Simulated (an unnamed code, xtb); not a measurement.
## Isomers of C3H7F3Si2 in order of energy

4 gas-phase structures of C3H7F3Si2, from a drawn sample of its isomers (lower ones may exist). Each was relaxed with GFN2-xTB:

A. `C=C([SiH2]C)[Si](F)(F)F`, a singlet
B. `FC(F)(F)C1[SiH2]C[SiH2]1`, a singlet
C. `FC(F)(F)/C([SiH3])=C\[SiH3]`, a singlet
D. `F/C([SiH3])=C(\[SiH3])C(F)F`, a singlet

Q: Make a reasoned guess at their ranking by r2SCAN-D4/def2-SVP//GFN2-xTB single-point energy.

A: Calculated order at r2SCAN-D4/def2-SVP//GFN2-xTB: A (0.0), B (429.3), C (540.9), D (594.2) kJ/mol.

Energies above the lowest of each column, in kJ/mol; the last columns are at r2SCAN-D4/def2-SVP geometries and were run for some of them only (a dash: not run or not comparable):

```json
{"structure": "A", "GFN2-xTB": "0.0", "HF/STO-3G": "0.0", "r2SCAN-D4/def2-SVP//GFN2-xTB": "0.0", "r2SCAN-D4/def2-SVP": "0.0", "CCSD(T)/def2-SVP + ΔMP2/def2-TZVPP": "0.0"}
{"structure": "B", "GFN2-xTB": "389.1", "HF/STO-3G": "65.3", "r2SCAN-D4/def2-SVP//GFN2-xTB": "429.3", "r2SCAN-D4/def2-SVP": "424.3", "CCSD(T)/def2-SVP + ΔMP2/def2-TZVPP": "525.0"}
{"structure": "C", "GFN2-xTB": "409.5", "HF/STO-3G": "215.7", "r2SCAN-D4/def2-SVP//GFN2-xTB": "540.9", "r2SCAN-D4/def2-SVP": "–", "CCSD(T)/def2-SVP + ΔMP2/def2-TZVPP": "–"}
{"structure": "D", "GFN2-xTB": "425.0", "HF/STO-3G": "248.4", "r2SCAN-D4/def2-SVP//GFN2-xTB": "594.2", "r2SCAN-D4/def2-SVP": "–", "CCSD(T)/def2-SVP + ΔMP2/def2-TZVPP": "–"}
```

Every level run on A puts it lowest or level with the lowest. Flexible structures stand in one conformer each, not always the lowest. Frequencies (GFN2-xTB) were run for A, B alone. The ΔMP2 step shifts differences by up to 67.4 kJ/mol, which makes them less sure. ΔMP2 is the change of the MP2 energy from the smaller to the larger basis.

Over these structures GFN2-xTB departs from r2SCAN-D4/def2-SVP//GFN2-xTB by 65.1 kJ/mol on average once a common shift is removed. The r2SCAN-D4/def2-SVP//GFN2-xTB energy: about 2.6 s on a shared host (unnamed code).

Hardware used for the timed runs behind this: 4 threads of Arm Neoverse V1. The machines were shared, and the unnamed code was a development build.
